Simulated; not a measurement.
Species: Hs3+. Configuration: [Rn] 5f14 6d4 7s1. Calculated with a radial shooting solver on a logarithmic mesh with Libxc functionals: Dirac Kohn-Sham, LDA (Slater exchange, Perdew-Wang correlation), spin-unpolarised, spherical densities, point nucleus; open shells fill j = l - 1/2 first.

Unscreened Slater integrals over Kohn-Sham orbitals (hartree). Large and small components are both included. Empty in this configuration: 6d5/2.

F0(7s1/2,7s1/2): 0.37812
F0(7s1/2,6d3/2): 0.42250
G2(7s1/2,6d3/2): 0.14396
F0(7s1/2,5f7/2): 0.47710
G3(7s1/2,5f7/2): 0.024840
F0(7s1/2,6p3/2): 0.44867
G1(7s1/2,6p3/2): 0.070944
F0(7s1/2,6d5/2): 0.41578
G2(7s1/2,6d5/2): 0.15875
F0(6d3/2,6d3/2): 0.51098
F2(6d3/2,6d3/2): 0.27468
F0(6d3/2,5f7/2): 0.63160
F2(6d3/2,5f7/2): 0.19981
G3(6d3/2,5f7/2): 0.069718
G5(6d3/2,5f7/2): 0.054953
F0(6d3/2,6p3/2): 0.57134
F2(6d3/2,6p3/2): 0.29303
G1(6d3/2,6p3/2): 0.35116
G3(6d3/2,6p3/2): 0.22039
F0(6d3/2,6d5/2): 0.49672
F2(6d3/2,6d5/2): 0.26642
G2(6d3/2,6d5/2): 0.26528
G4(6d3/2,6d5/2): 0.17837
F0(5f7/2,5f7/2): 1.1121
F2(5f7/2,5f7/2): 0.56257
F4(5f7/2,5f7/2): 0.37292
F6(5f7/2,5f7/2): 0.27621
F0(5f7/2,6p3/2): 0.78457
F2(5f7/2,6p3/2): 0.31284
G2(5f7/2,6p3/2): 0.15455
G4(5f7/2,6p3/2): 0.12193
F0(5f7/2,6d5/2): 0.60183
F2(5f7/2,6d5/2): 0.17950
F4(5f7/2,6d5/2): 0.089646
G1(5f7/2,6d5/2): 0.066734
G3(5f7/2,6d5/2): 0.058061
G5(5f7/2,6d5/2): 0.046223
F0(6p3/2,6p3/2): 0.66751
F2(6p3/2,6p3/2): 0.36632
F0(6p3/2,6d5/2): 0.55019
F2(6p3/2,6d5/2): 0.27430
G1(6p3/2,6d5/2): 0.31438
G3(6p3/2,6d5/2): 0.19779
F0(6d5/2,6d5/2): 0.48387
F2(6d5/2,6d5/2): 0.26041
F4(6d5/2,6d5/2): 0.17499

The calculation behind this took 0.31 s on one thread (processor not recorded).
